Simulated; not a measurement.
Pu54+, 40 electrons, occupied as [Kr] 4d4. Method: scalar-relativistic Kohn-Sham, LDA (Slater exchange, VWN5 correlation), spin-polarised, spherical densities, finite nucleus; open shells are filled with parallel spins first (spin-orbit coupling, left out, can overturn this in heavy ions); Fermi nuclear charge, rms radius 5.8948 fm; computed with a radial shooting solver on a logarithmic mesh with Libxc functionals.

Normalised radial functions P(r) = r R(r), r in bohr:

r          3d up    4s up  4p down
0.001227  0.0002   0.3917   0.0189
0.001384  0.0003   0.4195   0.0228
0.00156   0.0004   0.4481   0.0276
0.001759  0.0005   0.4771   0.0333
0.001983  0.0007   0.5063   0.0403
0.002218  0.0010   0.5332   0.0480
0.002501  0.0013   0.5610   0.0579
0.00282   0.0018   0.5872   0.0698
0.003179  0.0025   0.6107   0.0840
0.003585  0.0034   0.6305   0.1010
0.004042  0.0046   0.6454   0.1211
0.004557  0.0064   0.6537   0.1450
0.005138  0.0087   0.6538   0.1732
0.005747  0.0116   0.6448   0.2039
0.006479  0.0159   0.6235   0.2420
0.007306  0.0216   0.5881   0.2860
0.008237  0.0294   0.5365   0.3364
0.009287  0.0399   0.4668   0.3935
0.01047   0.0539   0.3773   0.4572
0.01181   0.0727   0.2673   0.5271
0.01331   0.0975   0.1368   0.6022
0.01489   0.1278  -0.0022   0.6753
0.01679   0.1698  -0.1663   0.7542
0.01893   0.2243  -0.3406   0.8297
0.02134   0.2942  -0.5171   0.8963
0.02406   0.3827  -0.6845   0.9472
0.02713   0.4933  -0.8287   0.9738
0.03059   0.6294  -0.9335   0.9664
0.03449   0.7937  -0.9810   0.9151
0.03858   0.9741  -0.9586   0.8190
0.04349   1.1960  -0.8499   0.6576
0.04904   1.4447  -0.6463   0.4327
0.05529   1.7137  -0.3506   0.1480
0.06234   1.9918   0.0207  -0.1836
0.07029   2.2631   0.4343  -0.5379
0.07925   2.5072   0.8408  -0.8790
0.08936   2.7005   1.1781  -1.1611
0.09995   2.8140   1.3714  -1.3261
0.1127    2.8441   1.3918  -1.3521
0.1271    2.7663   1.1824  -1.1877
0.1433    2.5783   0.7412  -0.8225
0.1615    2.2915   0.1119  -0.2809
0.1821    1.9315  -0.6170   0.3748
0.2053    1.5345  -1.3254   1.0501
0.2315    1.1412  -1.8885   1.6353
0.259     0.8098  -2.1957   2.0123
0.292     0.5176  -2.2491   2.1752
0.3292    0.3016  -2.0394   2.0808
0.3712    0.1583  -1.6478   1.7785
0.4185    0.0739  -1.1851   1.3592
0.4718    0.0303  -0.7545   0.9246
0.532     0.0107  -0.4213   0.5555
0.5998    0.0032  -0.2039   0.2914
0.6709    0.0009  -0.0899   0.1396
0.7564    0.0002  -0.0316   0.0541
0.8529    0.0000  -0.0092   0.0175
0.9616    0.0000  -0.0021   0.0046

3d up: eigenvalue -6620.6 eV, 0 radial nodes, <r> = 0.132 bohr, 90 % of the charge inside 0.204 bohr. 4s up: eigenvalue -3998.6 eV, 3 radial nodes at r = 0.0149, 0.0620, 0.165 bohr, <r> = 0.286 bohr, 90 % of the charge inside 0.405 bohr. 4p down: eigenvalue -3576.2 eV, 2 radial nodes at r = 0.0584, 0.170 bohr, <r> = 0.301 bohr, 90 % of the charge inside 0.429 bohr.

Timing: the run behind this took 0.19 s (wall time) on one thread (processor not recorded).
